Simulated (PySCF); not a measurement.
**Bond length, frequency and bond energy of AtBr by level of theory**

State: ¹Σ⁺ (singlet), closed shell. Set-up: At def2-SVP with ECP60, Br def2-SVP; scalar-relativistic core potentials (PySCF 2.14). De refers to At + Br in their high-spin ground configurations, without counterpoise correction. A positive dipole means At(−)Br(+).

```csv
Level,Re (Å),ωe (cm⁻¹),De (eV),μ (D),"CPU s a point (SCF and correlation, without the integrals)"
RHF,2.597,250,0.52,-1.91,0.079
RHF-MP2,2.610,240,1.66,n/a,0.15
RHF-SCS-MP2,2.622,234,1.57,n/a,n/a
RHF-CCSD,2.630,229,1.49,n/a,n/a
RHF-CCSD(T),2.639,223,1.59,n/a,2.6
PBE,2.621,227,2.23,-1.43,0.79
r²SCAN,2.607,234,2.02,-1.55,1.3
r²SCANh,2.598,239,1.94,-1.57,1.2
B3LYP,2.628,228,1.89,-1.51,0.89
PBE0,2.593,241,1.98,-1.55,1.4
B97-3,2.607,236,1.87,-1.66,0.67
```

The bond length runs from 2.593 Å (PBE0) to 2.639 Å (RHF-CCSD(T)). De spans 0.52 eV (RHF, mean field) to 2.23 eV (PBE, GGA). Correlation at CCSD(T) changes the Hartree–Fock bond energy by +1.07 eV; the triples alone change it by +0.10 eV.

Correlated steps freeze 13 core orbitals. Correlated levels converge slowly with the basis: in double zeta they bind strong bonds too weakly, by up to about 1 eV, and carry superposition errors of some tenths. These are scalar-relativistic numbers at best; spin–orbit coupling would shift them, the dissociation energy most. Where the molecule has an RHF reference, its open-shell atoms are computed with UHF.

The whole job (state search and all levels along the bond) took about 2.1 min on 1 thread of Arm Neoverse V2 (shared host), peak memory 0.71 GiB.
